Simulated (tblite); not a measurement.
Parent: `[CH2:1]1[CH2:2][S:3][SiH2:4][O:5]1` with O5–C1–C2–S3 -43°, C1–C2–S3–Si4 31°, C2–S3–Si4–O5 -12°, S3–Si4–O5–C1 -10°, C2H6OSSi.

Structures optimised with GFN2-xTB, isolated species. One conformer each, not checked by frequencies here.

```csv
coordinate of the parent,value
C1–C2,1.521 Å
C2–S3,1.826 Å
S3–Si4,2.148 Å
Si4–O5,1.627 Å
C1–O5,1.401 Å
C2–C1–O5,110.3°
C1–C2–S3,108.5°
C2–S3–Si4,90.5°
S3–Si4–O5,97.0°
C1–O5–Si4,118.3°
```

Question: How does the shared frame change in `[SiH3:1][S:2][C@H:3]1[CH2:4][O:5][SiH2:6][S:7]1` with Si1–S2–C3–C4 178°, S2–C3–C4–O5 166°, C3–C4–O5–Si6 -37°, C4–O5–Si6–S7 14°, O5–Si6–S7–C3 9°, C2H8OS2Si2? Atoms pair as C1 = C4, C2 = C3, S3 = S7, Si4 = Si6, O5 = O5 (parent first).

Answer: 
```json
{"parent": "C1–C2", "relative": "C4–C3", "value in the relative": "1.522 Å", "change": "+0.001"}
{"parent": "C2–S3", "relative": "C3–S7", "value in the relative": "1.836 Å", "change": "+0.010"}
{"parent": "S3–Si4", "relative": "S7–Si6", "value in the relative": "2.148 Å", "change": "0.000"}
{"parent": "Si4–O5", "relative": "Si6–O5", "value in the relative": "1.624 Å", "change": "-0.003"}
{"parent": "C1–O5", "relative": "C4–O5", "value in the relative": "1.396 Å", "change": "-0.005"}
{"parent": "C2–C1–O5", "relative": "C3–C4–O5", "value in the relative": "110.8°", "change": "+0.5"}
{"parent": "C1–C2–S3", "relative": "C4–C3–S7", "value in the relative": "108.3°", "change": "-0.2"}
{"parent": "C2–S3–Si4", "relative": "C3–S7–Si6", "value in the relative": "91.0°", "change": "+0.5"}
{"parent": "S3–Si4–O5", "relative": "S7–Si6–O5", "value in the relative": "97.0°", "change": "0.0"}
{"parent": "C1–O5–Si4", "relative": "C4–O5–Si6", "value in the relative": "118.2°", "change": "-0.1"}
```

Of the parent's bonds, C2–S3 changes most (+0.010 Å). Bonds of the relative outside the shared frame: Si1–S2 2.156, S2–C3 1.809 Å. Point group C1 → C1.

Question: How does the shared frame change in `[O:1]=[S:2](=[O:3])([OH:4])[C@@H:5]1[CH2:6][O:7][SiH2:8][S:9]1` with O1–S2–O4–H -130°, O1–S2–C5–C6 70°, S2–C5–C6–O7 -75°, C5–C6–O7–Si8 -23°, C6–O7–Si8–S9 -1°, O7–Si8–S9–C5 19°, C2H6O4S2Si? Atoms pair as C1 = C6, C2 = C5, S3 = S9, Si4 = Si8, O5 = O7 (parent first).

Answer: 
```tsv
parent	relative	value in the relative	change
C1–C2	C6–C5	1.518 Å	-0.003
C2–S3	C5–S9	1.784 Å	-0.042
S3–Si4	S9–Si8	2.165 Å	+0.017
Si4–O5	Si8–O7	1.628 Å	+0.001
C1–O5	C6–O7	1.391 Å	-0.010
C2–C1–O5	C5–C6–O7	110.2°	-0.1
C1–C2–S3	C6–C5–S9	111.1°	+2.6
C2–S3–Si4	C5–S9–Si8	88.9°	-1.6
S3–Si4–O5	S9–Si8–O7	96.4°	-0.6
C1–O5–Si4	C6–O7–Si8	119.6°	+1.3
```

Of the parent's bonds, C2–S3 changes most (-0.042 Å). Bonds of the relative outside the shared frame: O1=S2 1.425, S2=O3 1.432, S2–O4 1.609, S2–C5 1.819 Å. Point group C1 → C1.

Question: How does the shared frame change in `[CH3:1][CH:2]([CH3:3])[O:4][C@@H:5]1[CH2:6][O:7][SiH2:8][S:9]1` with C1–C2–O4–C5 84°, C2–O4–C5–C6 -170°, O4–C5–C6–O7 -160°, C5–C6–O7–Si8 36°, C6–O7–Si8–S9 -16°, O7–Si8–S9–C5 -5°, C5H12O2SSi? Atoms pair as C1 = C6, C2 = C5, S3 = S9, Si4 = Si8, O5 = O7 (parent first).

Answer: 
```tsv
parent	relative	value in the relative	change
C1–C2	C6–C5	1.529 Å	+0.008
C2–S3	C5–S9	1.867 Å	+0.041
S3–Si4	S9–Si8	2.136 Å	-0.012
Si4–O5	Si8–O7	1.628 Å	+0.001
C1–O5	C6–O7	1.391 Å	-0.010
C2–C1–O5	C5–C6–O7	111.9°	+1.6
C1–C2–S3	C6–C5–S9	108.2°	-0.3
C2–S3–Si4	C5–S9–Si8	91.6°	+1.1
S3–Si4–O5	S9–Si8–O7	97.5°	+0.5
C1–O5–Si4	C6–O7–Si8	118.4°	+0.1
```

Of the parent's bonds, C2–S3 changes most (+0.041 Å). Bonds of the relative outside the shared frame: C1–C2 1.528, C2–C3 1.523, C2–O4 1.432, O4–C5 1.371 Å. Point group C1 → C1.

Question: How does the shared frame change in `[SiH3:1][O:2][C@H:3]1[CH2:4][O:5][SiH2:6][S:7]1` with Si1–O2–C3–C4 180°, O2–C3–C4–O5 164°, C3–C4–O5–Si6 -36°, C4–O5–Si6–S7 14°, O5–Si6–S7–C3 9°, C2H8O2SSi2? Atoms pair as C1 = C4, C2 = C3, S3 = S7, Si4 = Si6, O5 = O5 (parent first).

Answer: 
```json
{"parent": "C1–C2", "relative": "C4–C3", "value in the relative": "1.530 Å", "change": "+0.009"}
{"parent": "C2–S3", "relative": "C3–S7", "value in the relative": "1.848 Å", "change": "+0.022"}
{"parent": "S3–Si4", "relative": "S7–Si6", "value in the relative": "2.142 Å", "change": "-0.006"}
{"parent": "Si4–O5", "relative": "Si6–O5", "value in the relative": "1.627 Å", "change": "0.000"}
{"parent": "C1–O5", "relative": "C4–O5", "value in the relative": "1.391 Å", "change": "-0.010"}
{"parent": "C2–C1–O5", "relative": "C3–C4–O5", "value in the relative": "111.5°", "change": "+1.2"}
{"parent": "C1–C2–S3", "relative": "C4–C3–S7", "value in the relative": "107.8°", "change": "-0.7"}
{"parent": "C2–S3–Si4", "relative": "C3–S7–Si6", "value in the relative": "91.4°", "change": "+0.9"}
{"parent": "S3–Si4–O5", "relative": "S7–Si6–O5", "value in the relative": "97.2°", "change": "+0.2"}
{"parent": "C1–O5–Si4", "relative": "C4–O5–Si6", "value in the relative": "118.2°", "change": "-0.1"}
```

Of the parent's bonds, C2–S3 changes most (+0.022 Å). Bonds of the relative outside the shared frame: Si1–O2 1.634, O2–C3 1.360 Å. Point group C1 → C1.

Question: How does the shared frame change in `[CH3:1][CH:2]([CH3:3])[C@@H:4]1[CH2:5][O:6][SiH2:7][S:8]1` with C1–C2–C4–C5 -54°, C2–C4–C5–O6 -164°, C4–C5–O6–Si7 36°, C5–O6–Si7–S8 -12°, O6–Si7–S8–C4 -10°, C5H12OSSi? Atoms pair as C1 = C5, C2 = C4, S3 = S8, Si4 = Si7, O5 = O6 (parent first).

Answer: 
```
   parent   relative  value in the relative  change
    C1–C2      C5–C4                1.527 Å  +0.006
    C2–S3      C4–S8                1.844 Å  +0.018
   S3–Si4     S8–Si7                2.140 Å  -0.008
   Si4–O5     Si7–O6                1.625 Å  -0.002
    C1–O5      C5–O6                1.399 Å  -0.002
 C2–C1–O5   C4–C5–O6                 111.4°    +1.1
 C1–C2–S3   C5–C4–S8                 107.2°    -1.3
C2–S3–Si4  C4–S8–Si7                  91.7°    +1.2
S3–Si4–O5  S8–Si7–O6                  96.9°    -0.1
C1–O5–Si4  C5–O6–Si7                 118.3°     0.0
```

Of the parent's bonds, C2–S3 changes most (+0.018 Å). Bonds of the relative outside the shared frame: C1–C2 1.529, C2–C3 1.527, C2–C4 1.529 Å. Point group C1 → C1.

The numbers are calculated, not measured.

Cost: 6 timed runs behind this (GFN2-xTB geometry optimisation; inputs of 11 to 21 atoms) took 0.35 to 2.5 s of wall time each (median 1.2 s), on one thread of Arm Neoverse N1 or Arm Neoverse V1. The hosts were shared with other jobs, which can slow a run.
